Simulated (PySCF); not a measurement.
Al2(mu-F)2(OH)4 (Al₂F₂H₄O₄), SMILES [OH][Al]([OH])[F].[OH][Al]([OH])[F] (of the two monomers; the molecule is their bridged dimer), neutral, multiplicity 1.

Geometry optimised at B3LYP-D3(BJ)/def2-SVP. The isomer is the one that the SMILES or the coordinates give; other isomers of the formula were not compared. Other conformers were not sampled.

All values below come from PBE/def2-TZVP (PySCF).

Symmetry labels are those of the subgroup C2h that the program uses (full group C2h).

**Question.** List the valence orbital energies around the gap with their symmetry. (The exact figures need the calculation; the answer reports its results.)

**Answer.** 
```csv
orbital,symmetry,energy (eV)
HOMO−7,Ag,-8.05
HOMO−6,Bu,-8.02
HOMO−5,Ag,-7.99
HOMO−4,Bu,-7.86
HOMO−3,Au,-7.76
HOMO−2,Bg,-7.60
HOMO−1,Au,-7.33
HOMO,Bg,-7.27
LUMO,Ag,-1.30
LUMO+1,Bu,-0.32
LUMO+2,Bu,0.37
LUMO+3,Au,0.70
```
